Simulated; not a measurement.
Problem. Isoelectronic series with 48 electrons, all held in the configuration [Kr] 4d10 5s2, which need not be the ground one along the series. All-electron calculation, Dirac Kohn-Sham, PBE, spin-unpolarised, spherical densities, point nucleus. Program: a radial shooting solver on a logarithmic mesh with Libxc functionals. Total energies (hartree) and orbital eigenvalues (eV):

ion    E (hartree)      5s1/2      4d5/2      4d3/2      4p3/2
Cd     -5596.03519    -5.6599   -11.4559   -12.1524   -65.1292
Gd16+  -11196.6081  -329.6272  -494.8340  -501.6252  -620.7135
Hf24+  -14846.3004  -616.8319  -912.1794  -926.2021  -1079.139
Hg32+  -19118.5851  -988.6902  -1440.816  -1466.500  -1653.936
Ra40+  -24076.5216  -1450.535  -2080.072  -2123.398  -2346.198
Cm48+  -29809.9816  -2010.530  -2829.834  -2898.623  -3157.845
Rf56+  -36453.8540  -2680.916  -3690.171  -3794.387  -4091.259
Cn64+  -44227.8127  -3480.979  -4661.040  -4813.102  -5148.985

Estimate the row of Ba8+.

Solution. E (hartree) -8123.9877; 5s1/2 -124.4889; 4d5/2 -191.0572; 4d3/2 -193.7556; 4p3/2 -279.4298.

Run times: 9 timed runs behind this needed 0.13 to 0.15 s of wall time each (median 0.14 s), on one thread (processor not recorded).
